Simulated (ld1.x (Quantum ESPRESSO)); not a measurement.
## PBE TM dataset for Eu, scalar-relativistic all-electron reference.

ld1.x (Quantum ESPRESSO) 7.5 was run on this input:

```
&input
   title='Eu', zed=63., rel=1, dft='PBE', iswitch=3,
   config='[Xe] 4f7 5d0 6s1.5 6p0',
   nld=4, rlderiv=2.40, eminld=-6.0, emaxld=5.0, deld=0.02
 /
 &inputp
   pseudotype=2, tm=.true., lloc=2,
   nlcc=.true., new_core_ps=.true., rcore=0.65,
   file_pseudopw='Eu.UPF', file_wfcaegen='ae.wfc', file_wfcncgen='nc.wfc', file_beta='beta', file_chi='chi'
 /
4
5S  1  0   2.00   0.00  1.55  1.55  0.0
5P  2  1   6.00   0.00  2.20  2.20  0.0
4F  4  3   7.00   0.00  1.45  1.45  0.0
5D  3  2   0.00   0.00  2.00  2.00  0.0
 &test
   configts(1)='4f7 5s2 5p6 5d0 6s1.5 6p0'
 /
```

Command:

```bash
ld1.x < Eu.in > Eu.out
```

The program printed (shortened: banner, matrices, multipoles, cross overlaps and the repeated all-electron block are left out):

```
[... start of the log left out ...]
       r > 0.65 : true rho core
      Core charge pseudized with two Bessel functions
      Integrated core pseudo-charge :  26.33

      Wfc   5S  rcut= 1.540  Using Troullier-Martins method

      Wfc   5P  rcut= 2.186  Using Troullier-Martins method

      Wfc   4F  rcut= 1.465  Using Troullier-Martins method

       Warning: n=2, l=0 expected 1 nodes, found 2
       Setting wfc to zero for this iteration
       (This warning will only be printed once per wavefunction)

     ------------------- End of pseudopotential generation -------------------

     Computing logarithmic derivative in   2.40040

       Warning: n=4, l=3 expected 0 nodes, found 1
       Setting wfc to zero for this iteration
       (This warning will only be printed once per wavefunction)

       Warning: n=1, l=0 expected 0 nodes, found 1
       Setting wfc to zero for this iteration
       (This warning will only be printed once per wavefunction)

       Warning: n=2, l=1 expected 0 nodes, found 1
       Setting wfc to zero for this iteration
       (This warning will only be printed once per wavefunction)

 %%%%%%%%%%%%%%%%%%%%%%%%%%%%%%%%%%%%%%%%%%%%%%%%%%%%%%%%%%%%%%%%%%%%%%%%%%%%%%
     Error in routine run_pseudo (1):
     Errors in PS-KS equation
 %%%%%%%%%%%%%%%%%%%%%%%%%%%%%%%%%%%%%%%%%%%%%%%%%%%%%%%%%%%%%%%%%%%%%%%%%%%%%%

     stopping ...
```

The run stopped because the pseudo-atom solver did not find the valence states with the expected number of nodes, which is the usual sign of a ghost state.

The run took about 0.68 s on one core of a shared server CPU.
